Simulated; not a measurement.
NbCpO(NMe2)2 (C₉H₁₇N₂NbO). Total charge 0; singlet. Geometry r2SCAN-D4/def2-SVP.

```xyz
30

Nb   -0.457    0.553   -0.144
C    -0.986   -1.164    1.733
C    -2.061   -1.187    0.806
C    -2.703    0.082    0.840
C    -2.012    0.895    1.778
C    -0.945    0.128    2.322
H    -0.302   -1.988    1.945
H    -2.348   -2.031    0.176
H    -3.554    0.390    0.233
H    -2.243    1.935    2.014
H    -0.223    0.473    3.063
O    -1.028    1.963   -0.945
N    -0.167   -0.740   -1.649
C    -0.519   -0.484   -3.032
C     0.360   -2.071   -1.460
H     0.363   -0.605   -3.695
H    -0.902    0.539   -3.151
H    -1.295   -1.193   -3.392
H     0.637   -2.252   -0.408
H    -0.373   -2.855   -1.752
H     1.273   -2.233   -2.071
N     1.380    1.087    0.456
C     2.280    0.187    1.138
C     1.933    2.420    0.328
H     3.246    0.096    0.597
H     1.856   -0.828    1.218
H     2.514    0.533    2.168
H     1.238    3.078   -0.210
H     2.144    2.871    1.322
H     2.894    2.400   -0.228
```

In the def2 sets Nb takes a core potential; there is no spin–orbit coupling.

Question: Estimate the orbital energies around the gap (eV) with PBE-D4/def2-SVP, PBE-D4/def2-TZVP, r2SCAN-D4/def2-TZVP, PBE0-D4/def2-SVP, PBE0-D4/def2-TZVP.

Answer: 
| orbital | PBE-D4/def2-SVP | PBE-D4/def2-TZVP | r2SCAN-D4/def2-TZVP | PBE0-D4/def2-SVP | PBE0-D4/def2-TZVP |
| --- | --- | --- | --- | --- | --- |
| HOMO−9 | -8.73 | -8.77 | -9.10 | -10.21 | -10.21 |
| HOMO−8 | -8.32 | -8.36 | -8.70 | -9.94 | -9.93 |
| HOMO−7 | -8.20 | -8.24 | -8.55 | -9.71 | -9.70 |
| HOMO−6 | -7.70 | -7.75 | -8.05 | -9.25 | -9.25 |
| HOMO−5 | -7.34 | -7.40 | -7.67 | -8.80 | -8.81 |
| HOMO−4 | -7.30 | -7.35 | -7.63 | -8.77 | -8.78 |
| HOMO−3 | -6.27 | -6.31 | -6.52 | -7.46 | -7.45 |
| HOMO−2 | -6.08 | -6.14 | -6.36 | -7.38 | -7.40 |
| HOMO−1 | -5.40 | -5.46 | -5.66 | -6.58 | -6.58 |
| HOMO | -4.48 | -4.55 | -4.74 | -5.61 | -5.64 |
| LUMO | -1.33 | -1.44 | -1.31 | -0.54 | -0.62 |
| LUMO+1 | -1.18 | -1.28 | -1.14 | -0.32 | -0.39 |
| LUMO+2 | -1.01 | -1.12 | -0.97 | -0.19 | -0.26 |
| LUMO+3 | -0.33 | -0.48 | -0.27 | 0.49 | 0.34 |
| LUMO+4 | 0.07 | -0.28 | 0.32 | 0.83 | 0.44 |
| LUMO+5 | 0.37 | 0.21 | 0.46 | 1.30 | 1.01 |

Wall time of the runs with 30 atoms in the input: PBE-D4/def2-SVP single point, 7.5 s; PBE0-D4/def2-SVP single point, 14 s; PBE-D4/def2-TZVP single point, 18 s; r2SCAN-D4/def2-TZVP single point, 28 s; PBE0-D4/def2-TZVP single point, 34 s. They ran on 4 threads of Arm Neoverse V2. Launch command: `dft run in.yaml --threads 4 --pin off --events-out ev --progress --plain --max-ram 6963MiB`. This isn't a like-for-like benchmark. The hosts were shared, so the times are rough. The program was a development build.
